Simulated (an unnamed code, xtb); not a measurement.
PBE-D3(BJ) against CCSD(T) for SnHF, multiplicity 1. Each level is taken at its own relaxed geometries (xtb for GFN-FF, GFN1-xTB; the unnamed code for the rest; where no basis is named, def2-TZVP with def2 ECPs; correlated levels with the program's default frozen cores; DFT functionals carry a dispersion term only where D3 is named).

The structure compared is the lowest at CCSD(T) among those that both levels reach and that pass the checks made (modes over 15 cm⁻¹, clear bonding, no singlet with degenerate open orbitals and, where defined, T1 under 0.022 for singlets or 0.03 for open shells and <S²> within 0.1 of the pure value). Its geometry at CCSD(T):

```xyz
3

Sn     0.0559     0.0000    -0.8474
H      1.3233     0.0000     0.3898
F     -1.3792     0.0000     0.4576
```
Charge 0, spin multiplicity 1.

```
quantity                               GFN-FF  GFN1-xTB     HF  PBE-D3(BJ)  PBE0-D3(BJ)    MP2  CCSD(T)  PBE-D3(BJ) − CCSD(T)
-------------------------------------  ------  --------  -----  ----------  -----------  -----  -------  --------------------
mean F–Sn bond (Å)                      1.877     1.962  1.921       1.972        1.944  1.941    1.940                +0.033
mean Sn–H bond (Å)                      1.667     1.806  1.769       1.807        1.785  1.760    1.771                +0.035
highest mode (cm⁻¹)                         -      1771   1806        1620         1702   1799     1743                  -123
harmonic zero-point energy (kcal/mol)       -      3.96   4.44        3.94         4.15   4.35     4.25                 -0.32
```

A dash: that level gave no like point that passes the checks, or, for GFN-FF, its modes and saddle points are not compared.

The ab initio and DFT runs are restricted. Only some starts were tried; other isomers or loose complexes may lie lower. Modes are matched by rank, not by symmetry. 

CCSD(T) is a level with limits of its own, so these are differences from it and not errors. Differences are taken before rounding.
CCSD(T): Frozen orbitals beyond the core potentials: 5.
GFN-FF builds its bonding topology from the geometry at which each relaxation starts.
Bonds are judged by distance (1.2 times the sum of covalent radii, 1.32 for bridging hydrogen, 1.5 where pieces are held stiffly; atoms across a flat four-ring of two O, N, S or halogen bridges, and doubly bridged s-block atoms, are not joined).
